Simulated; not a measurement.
Th I, 90 electrons, occupied as [Rn] 5f0.5 6d2 7s1.5 (fractional occupations, a model configuration).

Calculated with a radial shooting solver on a logarithmic mesh with Libxc functionals: Dirac Kohn-Sham, PBE, spin-unpolarised, spherical densities, point nucleus; open shells fill j = l - 1/2 first.

Energy parts (eV):
| part | energy |
|---|---|
| total | -722095.54 |
| kinetic | 875913.68 |
| electron-nucleus | -1855952.74 |
| Hartree | 270452.29 |
| exchange-correlation | -12508.76 |

Orbitals (lengths in bohr, moments of r in powers of bohr; r(90%) holds 90 % of the orbital's charge):
orbital  occ.  eigenvalue (eV)  r(90%)
1s1/2       2        -109814.0  0.0260
2s1/2       2        -20337.36  0.0923
2p1/2       2        -19591.60  0.0801
2p3/2       4        -16156.68  0.0933
3s1/2       2        -5093.347   0.224
3p1/2       2        -4755.745   0.216
3p3/2       4        -3968.967   0.241
3d3/2       4        -3432.118   0.216
3d5/2       6        -3270.774   0.223
4s1/2       2        -1277.939   0.475
4p1/2       2        -1127.099   0.479
4p3/2       4        -924.3440   0.530
4d3/2       4        -683.4295   0.540
4d5/2       6        -645.9530   0.556
4f5/2       6        -329.9826   0.572
4f7/2       8        -320.4299   0.580
5s1/2       2        -278.8289   0.986
5p1/2       2        -221.5175    1.04
5p3/2       4        -175.1399    1.15
5d3/2       4         -91.5654    1.33
5d5/2       6         -84.7636    1.38
5f5/2     0.5          -1.9672    2.83
5f7/2       0          -1.3722    2.99
6s1/2       2         -43.5357    2.20
6p1/2       2         -27.2782    2.50
6p3/2       4         -19.7161    2.86
6d3/2       2          -2.5786    5.15
6d5/2       0          -2.1369    5.52
7s1/2     1.5          -3.9747    6.18

The highest occupied level is 5f5/2 at -1.967 eV. The configuration is held as typed, so some empty levels lie below it. Summed over all electrons, <r^2> = 107.9 bohr^2, which gives a Langevin (diamagnetic) susceptibility term of -85.4 x 10^-6 cm^3/mol.

Cost: the run behind this needed 0.24 s of wall time on one thread (processor not recorded).
